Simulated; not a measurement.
Species: Cm1.75+. Configuration: [Rn] 5f6.25 7p2 (fractional occupations, a model configuration). Method: Dirac Kohn-Sham, PBE, spin-unpolarised, spherical densities, finite nucleus; open shells are shared between the two j in proportion to 2j + 1; Fermi nuclear charge, rms radius 5.8153 fm; computed with a radial shooting solver on a logarithmic mesh with Libxc functionals.

Normalised radial functions P(r) = r R(r) (large component), r in bohr:

```
   r/bohr * 6p1/2, o 7p1/2 (the largest magnitude, 0.987, reaches the edge; | marks zero, & curves that meet)
  0.00262                             o*
 0.003074                             o*
 0.003608                             o*
 0.004234                             |o*
 0.004968                             |o*
  0.00583                             |o*
 0.006842                             |o*
 0.008029                             |o *
 0.009422                             |o *
  0.01106                             |o  *
  0.01298                             | o *
  0.01523                             | o  *
  0.01787                             | o  *
  0.02097                             | o  *
  0.02481                             | o  *
  0.02911                             | o  *
  0.03416                             |o  *
  0.04009                             |o*
  0.04704                             &
  0.05521                           *o|
  0.06478                         * o |
  0.07603                       *   o |
  0.08922                      *   o  |
   0.1047                      *    o |
   0.1229                         *  o|
   0.1442                             &
   0.1692                             | o  *
   0.1986                             |  o     *
    0.233                             |   o     *
   0.2734                             |  o    *
   0.3235                             o*
   0.3796                       *   o |
   0.4454                 *      o    |
   0.5227              *         o    |
   0.6134                  *      o   |
   0.7199                           * o
   0.8448                             |   o    *
   0.9914                             |      o           *
    1.163                             |       o                *
    1.365                             |      o                   *
    1.602                             |  o                    *
     1.88                          o  |                  *
    2.206                    o        |            *
    2.589                o            |      *
    3.038             o               |   *
    3.566            o                | *
    4.218              o              |*
     4.95                  o          *
    5.808                      o      *
    6.816                         o   *
    7.999                           o *
    9.387                            o*
    11.02                             &
    12.93                             &
```

6p1/2: eigenvalue -54.793 eV, 4 radial nodes at r = 0.0486, 0.144, 0.334, 0.747 bohr, <r> = 1.47 bohr, 90 % of the charge inside 2.10 bohr. 7p1/2: eigenvalue -13.208 eV, 5 radial nodes at r = 0.0486, 0.144, 0.332, 0.728, 1.75 bohr, <r> = 3.71 bohr, 90 % of the charge inside 5.27 bohr.

Run time: the calculation behind this took 0.15 s (wall time) on one thread (processor not recorded).
